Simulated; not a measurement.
Results of a calculation; reference values are marked as such.
Exchange energies: the exact (Fock) value of the Kohn-Sham orbitals and density-functional approximations, in hartree. Species: Am+ [Rn] 5f7 7s1; As [Ar] 3d10 4s2 4p3; Sn4+ [Kr] 4d10; Eu+ [Xe] 4f7 6s1; Eu [Xe] 4f7 6s2. Code: a radial shooting solver on a logarithmic mesh with Libxc functionals. Model: non-relativistic Kohn-Sham, exchange-only PBE, spin-polarised, spherical densities, point nucleus. Every spin shell is full or empty, so the densities are truly spherical. Functionals are evaluated on that one density, not self-consistently.

functional,Am+,As,Sn4+,Eu+,Eu
exact,-454.615,-81.3416,-157.745,-230.153,-230.241
LDA,-438.64,-76.780,-149.98,-220.49,-220.58
PBEsol,-447.02,-79.330,-154.09,-225.79,-225.89
revPBE,-453.46,-81.273,-157.23,-229.86,-229.95
PW86,-452.61,-81.526,-157.35,-229.83,-229.93
OPTX,-464.15,-82.090,-159.66,-234.03,-234.12
AM05,-439.40,-77.171,-150.54,-221.08,-221.17
SOGGA,-446.99,-79.315,-154.07,-225.77,-225.86
B86b,-454.58,-81.511,-157.66,-230.49,-230.59
G96,-456.80,-81.700,-158.23,-231.43,-231.52
r2SCAN,-453.63,-81.404,-157.56,-230.07,-230.15
Tao-Mo,-450.88,-80.924,-156.41,-228.56,-228.65
MVS,-454.81,-81.436,-157.85,-230.51,-230.59

Time and hardware: 5 timed runs behind this needed 0.26 to 0.47 s of wall time each (median 0.37 s), on one thread (processor not recorded).
